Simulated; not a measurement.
Correlation energies from several functionals, in hartree. Species: Ru11+ [Ar] 3d10 4s2 4p3; Rf4+ [Rn] 5f14; Eu+ [Xe] 4f7 6s1. All-electron calculation, non-relativistic Kohn-Sham, LDA (Slater exchange, Perdew-Wang correlation), spin-polarised, spherical densities, point nucleus. Program: a radial shooting solver on a logarithmic mesh with Libxc functionals. Every spin shell is full or empty, so the densities are truly spherical. Functionals are evaluated on that one density, not self-consistently.

\begin{tabular}{lrrr}
functional & Ru11+ & Rf4+ & Eu+ \\ \hline
PW92 & -3.3880 & -11.043 & -6.1352 \\
VWN5 & -3.4033 & -11.086 & -6.1616 \\
PZ & -3.3837 & -11.058 & -6.1278 \\
Wigner & -1.7288 & -5.4703 & -3.2320 \\
Chachiyo & -3.3445 & -10.936 & -6.0526 \\
PBE & -1.7317 & -6.6522 & -3.4985 \\
PBEsol & -1.9877 & -7.3979 & -3.9420 \\
P86 & -2.0023 & -7.4374 & -3.9525 \\
OP (B88) & -1.6586 & -5.5866 & -3.1350 \\
TPSS & -1.7350 & -6.6487 & -3.4981 \\
revTPSS & -1.7542 & -6.6918 & -3.5338 \\
SCAN & -1.7401 & -6.7100 & -3.5409 \\
B95 & -2.2059 & -8.3557 & -4.3198 \\
Tao-Mo & -1.6635 & -6.5366 & -3.4028 \\
\end{tabular}

Timing: 3 timed runs behind this took 0.19 to 0.36 s of wall time each, on one thread (processor not recorded).
